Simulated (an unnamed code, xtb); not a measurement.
One start relaxed at several levels (xtb for GFN2-xTB, else the unnamed code in def2-TZVP; the unnamed code runs restricted): Al2Cl4, start arrangement: two intended bridges, folded.

```xyz
6

Al    -0.0931    -1.1139    -0.8405
Al     0.7339     0.6390     1.0046
Cl    -0.7822    -2.5747    -2.3781
Cl     1.4230     2.0998     2.5421
Cl     0.2147     1.2358    -1.2703
Cl    -1.4966    -0.2858     0.9423
```
Charge 0, spin multiplicity 1.

The start has about C2v symmetry, which a relaxation tends to keep; saddle points are then followed down their imaginary modes, and whether a run stops on one can hang on numerical noise. Bonds are judged by distance (1.2 times the sum of covalent radii, 1.32 for bridging hydrogen, 1.5 where pieces are held stiffly; atoms across a flat four-ring of two O, N, S or halogen bridges, and doubly bridged s-block atoms, are not joined).

```tsv
level	first stationary point	lowering from it (kcal/mol)	final structure	point group	Al–Al bonds (Å)	Al–Cl bonds (Å)	lowest mode (cm⁻¹)	rough cost (core-s, shared machine)
GFN2-xTB	saddle of order 2, 124i, 103i cm⁻¹	11.6	three-dimensional, 6 bonds (1 Al with 3 neighbours, 1 Al with 4 neighbours, 3 Cl with 1 neighbour, 1 Cl with 2 neighbours)	Cs	2.496	2.023 to 2.317	39	-
PBE0-D3(BJ)	saddle of order 2, 108i, 50i cm⁻¹	10.5	three-dimensional, 5 bonds (1 Al with 2 neighbours, 1 Al with 4 neighbours, 4 Cl with 1 neighbour)	C3v	2.710	2.088 to 2.103	16	1000
```

GFN2-xTB: Another start of this set ends 1.52 kcal/mol lower at this level ([Cl][Al]([Cl])[Al]([Cl])[Cl]; D2h).
PBE0-D3(BJ): Another start of this set ends 9.50 kcal/mol lower at this level ([Cl][Al]([Cl])[Al]([Cl])[Cl]; D2d).
